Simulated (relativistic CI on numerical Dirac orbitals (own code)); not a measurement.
Calculated at this level of theory: Dirac-Coulomb-Breit CI, separate exchange-only KLI orbitals for each configuration, a model potential for QED, unscaled Slater integrals (own radial code, finite nucleus).

Configuration list (outside the closed core [Ar]): 3d10.4s, 3d10.4p, 3d10.4d, 3d10.4f, 3d10.5s, 3d10.5p, 3d10.5d, 3d10.5f, 3d9.4s2, 3d10.5g, 3d9.4p2, 3d8.4s.4p2, 3d10.6s, 3d9.4p.4d, 3d9.4s.4p, 3d10.6p, 3d8.4s.4d2, 3d9.4p.4f, 3d10.6d, 3d10.6f, 3d9.4d2, 3d8.4s.4f2, 3d9.4d.4f, 3d9.4s.4d, 3d10.7s, 3d9.4f2, 3d9.4s.4f, 3d10.8s, 3d8.4s2.4p, 3d8.4s2.4d, 3d9.4s.5s, 3d8.4s2.4f, 3d9.4s.5p, 3d8.4s.4p.4d, 3d9.4s.5d, 3d8.4s.4p.4f. Levels of other configurations are missing.

At this charge energies of transitions that change n are usually good to better than 1 %, and those within a shell (Δn = 0) to a few per cent.

Outline of the computed level scheme of Hs LXXX. Lowest level of each configuration: 3d10.4s 2S_1/2 at 0.00 eV; 3d10.4p 2P°_1/2 at 198.65 eV; 3d10.4d 2D_3/2 at 1260.45 eV; 3d10.4f 2F°_5/2 at 1683.48 eV; 3d10.5s 2S_1/2 at 2932.98 eV; 3d10.5p 2P°_1/2 at 3029.22 eV; 3d10.5d 2D_3/2 at 3538.43 eV; 3d9.4s2 2D_5/2 at 3695.70 eV; 3d10.5f 2F°_5/2 at 3735.51 eV.

Some strong electric-dipole decays among the lowest 16 levels: 3d10.5f 2F°_7/2 → 3d10.4d 2D_5/2 (1.1e+14 s⁻¹); 3d10.5f 2F°_5/2 → 3d10.4d 2D_3/2 (1.0e+14 s⁻¹); 3d10.5s 2S_1/2 → 3d10.4p 2P°_3/2 (7.5e+13 s⁻¹); 3d10.5d 2D_5/2 → 3d10.4p 2P°_3/2 (5.4e+13 s⁻¹); 3d10.5p 2P°_1/2 → 3d10.4s 2S_1/2 (5.0e+13 s⁻¹); 3d10.5p 2P°_1/2 → 3d10.4d 2D_3/2 (4.0e+13 s⁻¹); 3d10.5s 2S_1/2 → 3d10.4p 2P°_1/2 (2.2e+13 s⁻¹); 3d10.5p 2P°_3/2 → 3d10.4d 2D_5/2 (2.0e+13 s⁻¹).

LS names give the leading component of a level, which can be under half, so a name can repeat, a term be missing and a line seem to break the LS rules.

Timing: the calculation behind this needed 8 s on one thread (processor not recorded).
